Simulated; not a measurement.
Born–Oppenheimer molecular dynamics of C2H6FNSi (11 atoms, charge 0, multiplicity 1). It starts from a relaxed structure.

Level of theory: RKS r2SCAN-D4/STO-3G.

| Item | Value |
| --- | --- |
| ensemble | NVE (velocity Verlet) |
| time step | 2 fs |
| steps asked | 40 |
| starting velocities drawn for | 1000 K |
| seed | 999499 |

Frames 2 fs apart, positions in Å, forces in eV/Å.

Velocities at 0.0 fs (Å/ps):

```
N -4.28 0.98 -3.21
C -6.78 -4.33 5.55
F 2.99 8.57 -1.67
C 10.16 -6.53 3.90
Si 0.60 2.58 0.09
H -15.72 -45.47 -28.14
H 53.35 -52.47 -0.21
H -2.30 -50.72 -25.02
H -17.68 -6.69 -14.23
H -19.44 31.71 15.35
H -52.05 5.92 13.03
```

```xyz
11
Properties=species:S:1:pos:R:3:forces:R:3 time_fs=0.0 energy_less_start_eV=0.000 T=1000
N 1.270 0.047 1.871 -0.01 0.00 0.00
C 0.099 -0.009 1.262 0.00 0.00 -0.01
F -1.033 0.628 1.721 0.00 0.00 0.00
C -0.104 -0.783 -0.050 0.00 0.00 0.00
Si -0.221 0.349 -1.559 0.00 0.00 0.00
H 1.092 0.666 2.734 0.00 0.00 0.00
H 0.746 -1.470 -0.158 0.00 0.00 0.00
H -1.022 -1.386 0.033 0.00 0.00 0.00
H -1.326 1.264 -1.390 0.00 0.00 0.00
H 1.007 1.096 -1.706 0.00 0.00 0.00
H -0.443 -0.459 -2.737 0.00 0.00 0.00
11
Properties=species:S:1:pos:R:3:forces:R:3 time_fs=2.0 energy_less_start_eV=0.613 T=667
N 1.262 0.049 1.865 0.51 -2.46 -3.28
C 0.086 -0.017 1.273 0.51 -0.59 -0.73
F -1.027 0.645 1.718 -0.34 0.01 0.14
C -0.084 -0.796 -0.042 0.66 -3.36 -0.85
Si -0.220 0.354 -1.559 -0.77 0.00 0.43
H 1.061 0.575 2.678 -0.46 2.71 3.91
H 0.853 -1.575 -0.159 -2.62 2.54 0.40
H -1.026 -1.487 -0.017 1.63 1.47 0.19
H -1.361 1.251 -1.418 0.30 -0.16 0.23
H 0.968 1.159 -1.675 0.18 -0.08 -0.22
H -0.547 -0.447 -2.711 0.40 -0.09 -0.21
11
Properties=species:S:1:pos:R:3:forces:R:3 time_fs=4.0 energy_less_start_eV=0.508 T=667
N 1.254 0.044 1.849 0.17 0.19 1.72
C 0.074 -0.028 1.282 0.13 -0.73 -1.25
F -1.022 0.662 1.715 -0.54 -0.10 0.14
C -0.061 -0.820 -0.037 0.42 -2.51 -1.27
Si -0.219 0.359 -1.558 -1.11 -0.25 0.62
H 1.012 0.588 2.771 0.60 0.03 -0.63
H 0.859 -1.583 -0.144 -2.08 2.39 0.35
H -0.969 -1.532 -0.060 1.09 1.39 0.42
H -1.385 1.232 -1.438 0.37 -0.13 0.47
H 0.936 1.220 -1.653 0.17 -0.25 -0.36
H -0.636 -0.439 -2.693 0.78 -0.04 -0.21
11
Properties=species:S:1:pos:R:3:forces:R:3 time_fs=6.0 energy_less_start_eV=0.700 T=478
N 1.248 0.040 1.839 0.07 1.12 3.91
C 0.062 -0.041 1.287 -0.03 -0.64 -1.47
F -1.018 0.679 1.712 -0.58 -0.30 0.03
C -0.038 -0.852 -0.036 -1.50 3.01 -0.89
Si -0.221 0.364 -1.557 -0.99 -0.67 0.71
H 0.986 0.602 2.840 1.02 -0.99 -2.70
H 0.786 -1.499 -0.116 2.21 -0.76 -0.12
H -0.869 -1.524 -0.087 -1.47 -0.41 0.41
H -1.395 1.208 -1.440 0.17 0.07 0.66
H 0.911 1.270 -1.645 0.07 -0.47 -0.41
H -0.695 -0.432 -2.683 1.04 0.04 -0.13
11
Properties=species:S:1:pos:R:3:forces:R:3 time_fs=8.0 energy_less_start_eV=0.901 T=410
N 1.241 0.038 1.839 -0.04 0.41 2.83
C 0.051 -0.056 1.287 0.41 -0.34 -1.24
F -1.015 0.696 1.709 -0.53 -0.52 -0.11
C -0.019 -0.874 -0.038 -3.24 6.04 -0.61
Si -0.224 0.368 -1.554 -0.73 -0.97 0.81
H 0.999 0.578 2.806 0.75 -0.39 -1.78
H 0.798 -1.444 -0.092 4.72 -2.59 -0.33
H -0.826 -1.532 -0.098 -2.38 -1.38 0.26
H -1.398 1.186 -1.417 -0.09 0.25 0.72
H 0.888 1.303 -1.652 0.04 -0.56 -0.39
H -0.714 -0.424 -2.678 1.09 0.06 -0.16
11
Properties=species:S:1:pos:R:3:forces:R:3 time_fs=10.0 energy_less_start_eV=0.667 T=565
N 1.234 0.038 1.847 0.14 -2.24 -1.91
C 0.040 -0.072 1.283 1.24 0.20 -0.54
F -1.013 0.711 1.706 -0.39 -0.73 -0.26
C -0.010 -0.877 -0.042 0.60 -0.06 -1.09
Si -0.227 0.370 -1.550 -0.71 -0.92 0.91
H 1.041 0.539 2.704 -0.25 2.14 2.61
H 0.990 -1.488 -0.082 -2.15 1.37 -0.02
H -0.874 -1.592 -0.099 0.59 0.48 0.30
H -1.405 1.173 -1.366 -0.12 0.22 0.59
H 0.867 1.314 -1.675 0.14 -0.47 -0.32
H -0.692 -0.413 -2.679 0.89 0.00 -0.28
11
Properties=species:S:1:pos:R:3:forces:R:3 time_fs=12.0 energy_less_start_eV=0.900 T=415
N 1.228 0.032 1.849 0.00 -2.02 -1.48
C 0.034 -0.087 1.277 1.31 0.97 0.22
F -1.012 0.725 1.703 -0.16 -1.01 -0.50
C 0.000 -0.880 -0.049 0.99 -1.70 -0.94
Si -0.232 0.372 -1.546 -0.88 -0.76 1.09
H 1.074 0.582 2.702 -0.34 1.65 1.76
H 1.100 -1.480 -0.072 -3.87 1.88 -0.07
H -0.899 -1.634 -0.088 1.96 1.33 0.18
H -1.416 1.170 -1.292 0.14 -0.02 0.29
H 0.851 1.308 -1.710 0.30 -0.26 -0.18
H -0.635 -0.402 -2.691 0.55 -0.06 -0.37
11
Properties=species:S:1:pos:R:3:forces:R:3 time_fs=14.0 energy_less_start_eV=0.540 T=667
N 1.222 0.020 1.848 0.13 0.52 2.13
C 0.032 -0.099 1.272 0.65 1.71 0.61
F -1.011 0.737 1.698 0.11 -1.28 -0.74
C 0.014 -0.889 -0.060 0.31 0.06 -0.44
Si -0.238 0.372 -1.539 -0.87 -0.69 1.07
H 1.093 0.688 2.767 -0.10 -1.16 -2.07
H 1.061 -1.400 -0.064 -2.27 0.67 -0.24
H -0.849 -1.625 -0.070 1.16 0.53 -0.06
H -1.422 1.165 -1.207 0.36 -0.24 -0.07
H 0.847 1.291 -1.752 0.32 -0.12 0.03
H -0.557 -0.394 -2.717 0.18 -0.01 -0.21
11
Properties=species:S:1:pos:R:3:forces:R:3 time_fs=16.0 energy_less_start_eV=0.886 T=437
N 1.216 0.010 1.852 0.37 1.15 2.44
C 0.032 -0.106 1.269 0.28 2.08 0.65
F -1.010 0.746 1.692 0.32 -1.44 -0.91
C 0.029 -0.897 -0.071 -4.33 5.57 0.08
Si -0.245 0.371 -1.531 -0.39 -0.82 0.69
H 1.109 0.751 2.753 -0.20 -1.87 -2.47
H 0.936 -1.294 -0.066 5.10 -2.80 -0.37
H -0.755 -1.596 -0.055 -1.41 -1.68 -0.24
H -1.414 1.152 -1.125 0.30 -0.23 -0.37
H 0.855 1.270 -1.793 0.15 -0.09 0.31
H -0.472 -0.386 -2.751 -0.17 0.13 0.17
11
Properties=species:S:1:pos:R:3:forces:R:3 time_fs=18.0 energy_less_start_eV=0.522 T=570
N 1.211 0.003 1.863 0.34 -0.33 0.10
C 0.033 -0.106 1.268 0.46 1.90 0.46
F -1.008 0.752 1.685 0.39 -1.38 -0.92
C 0.030 -0.887 -0.083 -0.57 3.39 0.47
Si -0.253 0.369 -1.522 0.37 -0.89 0.01
H 1.117 0.741 2.645 -0.38 -0.23 -0.06
H 1.006 -1.296 -0.082 1.46 -1.05 -0.31
H -0.715 -1.631 -0.049 -1.40 -1.59 -0.30
H -1.395 1.129 -1.057 -0.06 0.04 -0.52
H 0.869 1.246 -1.822 -0.08 -0.07 0.59
H -0.394 -0.372 -2.778 -0.52 0.20 0.49
11
Properties=species:S:1:pos:R:3:forces:R:3 time_fs=20.0 energy_less_start_eV=0.913 T=390
N 1.208 -0.006 1.875 0.44 -3.37 -3.21
C 0.035 -0.100 1.269 0.66 1.28 -0.01
F -1.006 0.755 1.675 0.37 -1.16 -0.85
C 0.029 -0.867 -0.093 1.58 -1.92 0.82
Si -0.260 0.366 -1.513 0.96 -0.77 -0.49
H 1.111 0.723 2.534 -0.58 3.19 3.56
H 1.132 -1.337 -0.110 -2.97 1.05 -0.11
H -0.728 -1.728 -0.054 0.96 1.23 -0.36
H -1.378 1.108 -1.009 -0.44 0.33 -0.57
H 0.879 1.218 -1.829 -0.17 0.06 0.76
H -0.336 -0.352 -2.787 -0.82 0.08 0.48
11
Properties=species:S:1:pos:R:3:forces:R:3 time_fs=22.0 energy_less_start_eV=0.892 T=359
N 1.205 -0.023 1.877 0.63 0.94 0.71
C 0.040 -0.090 1.269 -0.03 0.72 -0.67
F -1.002 0.756 1.663 0.29 -0.91 -0.79
C 0.033 -0.853 -0.100 1.44 -3.47 0.98
Si -0.266 0.362 -1.505 0.95 -0.39 -0.40
H 1.083 0.826 2.559 0.00 -0.91 0.11
H 1.144 -1.338 -0.142 -3.13 1.35 0.06
H -0.705 -1.776 -0.074 1.34 2.19 -0.25
H -1.378 1.100 -0.983 -0.46 0.38 -0.65
H 0.883 1.194 -1.806 -0.07 0.27 0.76
H -0.308 -0.328 -2.777 -0.96 -0.18 0.14
```

Of the whole run (80 fs, mean temperature of the second half 514 K): The conserved energy wandered by up to 24.9 meV per atom (net 14.4 meV per atom), which is poor conservation. The temperature averaged 0.51 of the 1000 K drawn at the start: a run that starts near a minimum puts about half its kinetic energy into the potential. A step of 2 fs is long for free X–H stretches (periods near 10 fs) and can bias their spread and the temperature. A run of 0.08 ps of so small a system gives no equilibrium averages. Limits of this set-up: minimal basis.

The run took 76 s on 1 thread of Intel(R) Xeon(R) 6975P-C (Granite Rapids), on a shared host, peak memory 0.13 GiB.
